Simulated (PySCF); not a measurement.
One of the candidates below gave these computed data.

All candidates are C6H8FNSi.

| technique | computed result |
| --- | --- |
| NMR, other nuclei | isotropic shieldings of nuclei other than C and H, by class: 109 (1 N), 344 (1 F), 381 (1 Si) ppm [GIAO PBE0/pcSseg-1] |
| 13C NMR | chemical shifts (computed TMS as zero) by class: 165.4 (1 C), 147.6 (1 C), 139.8 (1 C), 125.0 (1 C), 110.0 (1 C), 107.3 (1 C) ppm [GIAO PBE0/pcSseg-1] |
| 1H NMR | chemical shifts (computed TMS as zero) by class: 6.76 (1 H), 6.64 (1 H), 6.47 (1 H), 6.46 (1 H), 6.45 (1 H), 6.35 (1 H), 5.38 (2 H) ppm [GIAO PBE0/pcSseg-1] |
| Rotational structure | rotational constants A, B, C: 3.084, 0.745, 0.619 GHz [GFN2-xTB] |
| Dipole | 3.41 D [PBE0/pcSseg-1] |

Electronic properties: PySCF, gas phase, density fitting. Levels stand in brackets. One conformer (not necessarily the lowest) at the GFN2-xTB geometry, without solvent, vibrations or thermal averaging. Each NMR value is the plain mean over a class of atoms that symmetry, rotation or inversion makes alike.

Question: Which candidate is it?
A. `C=C[SiH2]n1ccc(F)c1`
B. `N#C[C@H]1CC[SiH2]/C1=C/F`
C. `FC[SiH2]c1ccccn1`
D. `CC#C[Si@@H](F)[C@@H](C)C#N`

Answer: A. It is `C=C[SiH2]n1ccc(F)c1`. Numbering: `[CH2:1]=[CH:2][SiH2:3][n:4]1[cH:5][cH:6][c:7]([F:8])[cH:9]1`. Its formula, C6H8FNSi, gives 4 degrees of unsaturation: 1 ring and 3 π bonds in the structure found (Kekulé form). 6 carbons fall into 6 classes; from least to most shielded: aromatic C–F carbon [C7] (165.4 ppm), terminal =CH2 carbon [C1] (147.6 ppm), alkene CH carbon [C2] (139.8 ppm), aromatic CH next to a ring nitrogen [C5] (125.0 ppm), aromatic CH next to a ring nitrogen [C9] (110.0 ppm), aromatic CH carbon [C6] (107.3 ppm). Hydrogen classes from least to most shielded: 1 H on a terminal =CH2 carbon, C1 (6.76 ppm), 1 H on an alkene CH carbon, C2 (6.64 ppm), 1 H on a terminal =CH2 carbon, C1 (6.47 ppm), 1 H on an aromatic CH next to a ring nitrogen, C5 (6.46 ppm), 1 H on an aromatic CH next to a ring nitrogen, C9 (6.45 ppm), 1 H on an aromatic CH carbon, C6 (6.35 ppm), 2 H on an SiH2 silicon, Si3 (5.38 ppm). The other shieldings belong to: 109 ppm, pyrrole-type nitrogen [N4]; 344 ppm, aryl fluorine [F8]; 381 ppm, SiH2 silicon [Si3]. The optimised geometry has point group C1 and is an asymmetric top.

The others, at the same levels:
- `CC#C[Si@@H](F)[C@@H](C)C#N` fails: its computed 13C shifts are 123.9 (1 C), 117.0 (1 C), 80.4 (1 C), 14.0 (1 C), 12.5 (1 C), 5.7 (1 C) ppm, 1H shifts are 5.15 (1 H), 2.20 (3 H), 1.98 (1 H), 1.58 (3 H) ppm and rotational constant A is 1.474 GHz (against 3.084 GHz).
- `FC[SiH2]c1ccccn1` fails: its computed 13C shifts are 167.2 (1 C), 155.4 (1 C), 139.9 (1 C), 137.3 (1 C), 128.7 (1 C), 78.2 (1 C) ppm, 1H shifts are 8.93 (1 H), 7.89 (1 H), 7.74 (1 H), 7.38 (1 H), 5.60 (2 H), 4.96 (2 H) ppm and rotational constant A is 3.918 GHz (against 3.084 GHz).
- `N#C[C@H]1CC[SiH2]/C1=C/F` fails: its computed 13C shifts are 163.9 (1 C), 125.0 (1 C), 117.2 (1 C), 35.0 (1 C), 31.2 (1 C), 8.9 (1 C) ppm, 1H shifts are 6.88 (1 H), 4.71 (1 H), 4.53 (1 H), 3.92 (1 H), 2.42 (1 H), 1.68 (1 H), 1.60 (1 H), 1.16 (1 H) ppm and rotational constant A is 1.664 GHz (against 3.084 GHz).

Each candidate is one conformer, not necessarily the lowest. Dipoles, sizes and rotational constants follow the conformer. The torsions of the flexible species, by atom-mapped SMILES:
- `[CH2:1]=[CH:2][SiH2:3][n:4]1[cH:5][cH:6][c:7]([F:8])[cH:9]1`: C1–C2–Si3–N4 -143°, C2–Si3–N4–C5 -146°
- `[CH3:1][C:2]#[C:3][Si@@H:4]([F:5])[C@@H:6]([CH3:7])[C:8]#[N:9]`: C3–Si4–C6–C7 -55°
- `[F:1][CH2:2][SiH2:3][c:4]1[cH:5][cH:6][cH:7][cH:8][n:9]1`: F1–C2–Si3–C4 180°, C2–Si3–C4–C5 180°

The conformers of `N#C[C@H]1CC[SiH2]/C1=C/F` aren't listed.

Time and hardware: 4 timed runs behind this (PBE0/pcSseg-1 NMR shielding; inputs of 17 atoms) needed 48 to 69 s of wall time each, on one thread of Arm Neoverse N1 (where recorded). Some hosts were shared, so the times are rough.
